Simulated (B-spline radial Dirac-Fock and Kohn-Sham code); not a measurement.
## Energy-loss ionisation edge N6 of Hg

System: the Hg atom, configuration [Xe] 4f14 5d10 6s2. Model: the first Born approximation with generalised oscillator strengths from a Dirac-Hartree-Slater potential (longitudinal and transverse terms; continuum final states only, so no white lines or fine structure). Program: an atomic code on a B-spline grid. The edge is taken at 104.0 eV (tabulated value).

Input of the calculation (task.json; shells as n, l, electrons):

```json
{"items": [{
  "Z": 80,
  "q": 0,
  "cfg": [[1, 0, 2], [2, 0, 2], [2, 1, 6], [3, 0, 2], [3, 1, 6], [3, 2, 10], [4, 0, 2], [4, 1, 6], [4, 2, 10], [4, 3, 14], [5, 0, 2], [5, 1, 6], [5, 2, 10], [6, 0, 2]],
  "A": 202,
  "rrms": 5.4648,
  "do": "eels",
  "beams": [[60, 5], [80, 10], [80, 100], [100, 5], [100, 10], [120, 10], [120, 20], [120, 100], [200, 20], [200, 50], [300, 5], [300, 10], [300, 20], [300, 100]],
  "edges": {"N6": 104.0}
}]}
```

Launch: `python xray2_run.py task.json out`

Edge shape dσ/dE in barn per eV:

```csv
E − edge (eV),"100 kV, 5 mrad","100 kV, 10 mrad","120 kV, 10 mrad"
1,35.7,46.0,42.5
3,42.9,55.5,51.3
6,49.2,64.0,59.2
10,52.5,69.1,64.0
15,52.7,70.6,65.7
20,51.0,70.1,65.5
30,47.3,67.6,63.6
40,48.0,68.8,64.8
50,54.6,77.4,72.8
65,72.3,101,94.9
80,93.9,131,123
100,122,173,162
125,145,208,197
150,149,219,207
200,128,197,188
250,95.5,153,147
300,68.1,114,110
```

For the first setting the maximum lies 150 eV above the edge, a delayed edge: the centrifugal barrier keeps slow electrons of high angular momentum away from the core. The intensity 300 eV above the edge is 46 % of the maximum.
